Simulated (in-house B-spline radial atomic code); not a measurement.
Whole-atom quantities along the 91-electron series, configuration [Rn] 5f5. Breit and QED terms are first order and not part of the total energy; the density at the nucleus is averaged over the nuclear charge. Computed with a radial B-spline atomic code at the basis-set limit: Dirac-Hartree-Fock, average of the configuration, finite nuclei.

```
  ion    Z  E/Z² (Eh)  Σ<r²> (bohr²)  n(0)/Z³ (bohr⁻³)  Lamb diamagnetic shielding (ppm)  repulsion over attraction  Breit energy (eV)  self-energy (eV)  vacuum polarisation (eV)  Dirac less non-relativistic energy (Eh)
 Np2+   93    -3.3352         57.434            7.3562                             14231                    0.13737            1035.49            966.22                   -231.83                                 -2515.27
 Pu3+   94          ?              ?                 ?                                 ?                          ?                  ?                 ?                         ?                                        ?
 Am4+   95    -3.3772         46.558            8.0096                             14779                    0.13509            1119.41           1061.32                   -262.66                                 -2786.63
 Cm5+   96    -3.3984         42.819            8.5147                           15060.8                    0.13387            1163.55           1112.22                   -280.11                                 -2932.73
 Bk6+   97          ?              ?                 ?                                 ?                          ?                  ?                 ?                         ?                                        ?
 Cf7+   98    -3.4411         36.976            9.4331                           15637.1                    0.13134            1255.99           1220.98                   -317.95                                 -3243.89
 Es8+   99          ?              ?                 ?                                 ?                          ?                  ?                 ?                         ?                                        ?
 Fm9+  100    -3.4843         32.523            10.459                           16234.7                    0.12871             1354.5           1339.82                   -361.05                                 -3583.87
Md10+  101    -3.5061         30.655            11.041                           16542.6                    0.12737            1406.18           1403.43                    -384.9                                 -3765.64
No11+  102    -3.5281         28.973            11.664                           16856.9                    0.12602            1459.54            1470.1                   -410.42                                 -3955.66
Lr12+  103    -3.5502         27.448            12.266                           17177.1                    0.12465            1514.59           1539.98                   -437.44                                 -4153.79
Rf13+  104    -3.5725         26.058            12.974                           17505.3                    0.12327             1571.5            1613.4                   -466.64                                 -4361.41
Db14+  105    -3.5951         24.785            13.731                             17841                    0.12187            1630.28           1690.65                   -497.92                                 -4578.45
```

Problem. Fill in the row of Pu3+.

Solution. E/Z² (Eh): -3.3561; Σ<r²> (bohr²): 51.185; n(0)/Z³ (bohr⁻³): 7.6196; Lamb diamagnetic shielding (ppm): 14502.5; repulsion over attraction: 0.13627; Breit energy (eV): 1076.74; self-energy (eV): 1012.68; vacuum polarisation (eV): -246.59; Dirac less non-relativistic energy (Eh): -2647.55.

Problem. Fill in the row of Bk6+.

Solution. E/Z² (Eh): -3.4197; Σ<r²> (bohr²): 39.677; n(0)/Z³ (bohr⁻³): 8.9734; Lamb diamagnetic shielding (ppm): 15346.6; repulsion over attraction: 0.13261; Breit energy (eV): 1209.05; self-energy (eV): 1165.41; vacuum polarisation (eV): -298.46; Dirac less non-relativistic energy (Eh): -3084.95.

Problem. Fill in the row of Es8+.

Solution. E/Z² (Eh): -3.4627; Σ<r²> (bohr²): 34.613; n(0)/Z³ (bohr⁻³): 9.946; Lamb diamagnetic shielding (ppm): 15933.3; repulsion over attraction: 0.13003; Breit energy (eV): 1304.48; self-energy (eV): 1279.06; vacuum polarisation (eV): -338.85; Dirac less non-relativistic energy (Eh): -3410.23.

Problem. With what power of Z does the column «Dirac less non-relativistic energy (Eh)» change over this range?

Solution. A fit of the logarithm of its size against log Z from Z = 93 to 105 has slope 4.94. An unscreened hydrogenic electron would give 4 at low Z; screening and relativity both raise the apparent power.

Timing: 26 timed runs behind this took 0.09 to 2.3 s of wall time each (median 0.79 s), on one thread (processor not recorded).
